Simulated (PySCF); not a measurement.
C$_{3}$H$_{3}$ (SMILES [CH]1C=C1), doublet, at a GFN2-xTB geometry.

The PySCF input:
```python
from pyscf import gto, scf, dft

mol = gto.M(
    atom='''
C     0.01137253    0.00043044    0.89107543
C     0.06264617   -0.66008582   -0.41729858
C     0.04247067    0.66144996   -0.41767946
H    -0.79304238   -0.01164344    1.60888743
H     0.07098274   -1.56700412   -0.97228411
H     0.02312338    1.56788010   -0.97318762
''',
    basis='sto-3g',
    spin=1,
    verbose=4,
)

mf = dft.UKS(mol)
mf.xc = 'b3lyp'
mf.kernel()
```

Task: Estimate the <S^2> that PySCF with B3LYP/STO-3G returns for this input.

Result: 0.752

Task: Estimate the dipole moment that B3LYP/STO-3G returns for this input.

Result: 1.11 D

Task: Estimate the HOMO energy that B3LYP/STO-3G returns for this input.

Result: -2.46 eV

Task: Give the total energy at the level B3LYP/STO-3G.

Result: -114.4977 Eh

Task: What number of basis functions does B3LYP/STO-3G give?

Result: 18

These values belong to the state on which the SCF converged, which isn't shown to be the lowest.
